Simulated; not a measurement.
Question: These are the eigenvalues of the occupied orbitals of an atom or ion with whole-number occupations (hartree). Calculated with a radial shooting solver on a logarithmic mesh with Libxc functionals: Dirac Kohn-Sham, PW91, spin-unpolarised, spherical densities, point nucleus.

1s1/2: -6414.169
2s1/2: -1281.259
2p1/2: -1239.817
2p3/2: -913.8924
3s1/2: -340.1372
3p1/2: -321.7095
3p3/2: -243.5244
3d3/2: -217.0746
3d5/2: -203.1774
4s1/2: -95.69905
4p1/2: -87.10992
4p3/2: -65.16781
4d3/2: -52.45359
4d5/2: -48.79432
4f5/2: -32.06902
4f7/2: -31.00970
5s1/2: -24.56543
5p1/2: -20.88140
5p3/2: -14.79862
5d3/2: -9.61932
5d5/2: -8.74628
6s1/2: -4.97953
6p1/2: -3.75232
5f5/2: -2.77606
6p3/2: -2.61312
5f7/2: -2.61087
6d3/2: -1.28417
7s1/2: -1.22111

Which element is it, and in what charge state? The configuration may be excited. Open shells, if any, fill j = l - 1/2 first.

Answer: Z = 108, hassium, charge +3: Hs3+ in [Rn] 5f14 6d4 7s1. The list shows which subshells hold electrons but not how many an open one holds; the 1s level, -6414.2 hartree, gives Z - s = 113.3 by -(Z - s)^2/2, which with screening and relativity narrows Z to a few neighbours, and the depths of the outer levels then fix element, charge and occupations together.

Time and hardware: the run behind this took 0.34 s of wall time on one thread (processor not recorded).
